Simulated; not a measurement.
Someone meant to run B3LYP/6-31G** run with an electronic-structure code on ClCu, triplet, at a GFN2-xTB geometry (such geometries of metal compounds can be far from the true shape) (the multiplicity is a formal guess).

Input for the program:
Input:
```yaml
crystal:
  periodic: [false, false, false]
  atoms:
    - {symbol: Cu, position_ang: [-0.00000000, -0.00000000, -0.78379974]}
    - {symbol: Cl, position_ang: [0.00000000, 0.00000000, 1.33707015]}
basis:
  gaussian:
    orbitals: 6-31G__.json
hamiltonian:
  xc: b3lyp
total_charge: 1
magnetization: {spin_polarized: true, initial_magnetization: 2}
```
The basis file holds 6-31G** in the JSON format of the Basis Set Exchange.

Output, abridged:

```
Error: a molecule whose nuclei and cores have a total charge of 46 cannot have a net charge of 1 together with 2 unpaired electrons
```

Problem. Diagnose this run.

Solution. The charge was typed as 1. The program stops before any SCF cycle: `Error: a molecule whose nuclei and cores have a total charge of 46 cannot have a net charge of 1 together with 2 unpaired electrons`. Mend: total_charge 0.
```diff
   xc: b3lyp
-total_charge: 1
 magnetization: {spin_polarized: true, initial_magnetization: 2}
```
The mended run converges to -2100.41335 Eh.
